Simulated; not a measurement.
Li I, configuration 1s1 2s1 2p1 (not the ground configuration). Calculated with a radial shooting solver on a logarithmic mesh with Libxc functionals: scalar-relativistic Kohn-Sham, LDA (Slater exchange, Perdew-Zunger correlation), spin-polarised, spherical densities, finite nucleus; open shells are filled with parallel spins first; Fermi nuclear charge, rms radius 2.444 fm.

Normalised radial functions P(r) = r R(r), r in bohr:

```
   r/bohr * 2s up (the largest magnitude, 0.618, reaches the edge; | marks zero)
   0.0513                             |    *
  0.07472                             |     *
   0.1088                             |       *
   0.1572                             |         *
    0.229                             |           *
   0.3335                             |          *
   0.4819                             |       *
   0.7018                             |*
    1.022                   *         |
    1.489        *                    |
    2.151  *                          |
    3.133      *                      |
    4.563                *            |
    6.593                         *   |
    9.602                            *|
    13.98                             *
    20.37                             *
    29.43                             *
    42.86                             *
```

2s up: eigenvalue -5.732 eV, 1 radial node at r = 0.719 bohr, <r> = 2.80 bohr, 90 % of the charge inside 4.40 bohr.

The calculation behind this needed 0.05 s on one thread (processor not recorded).
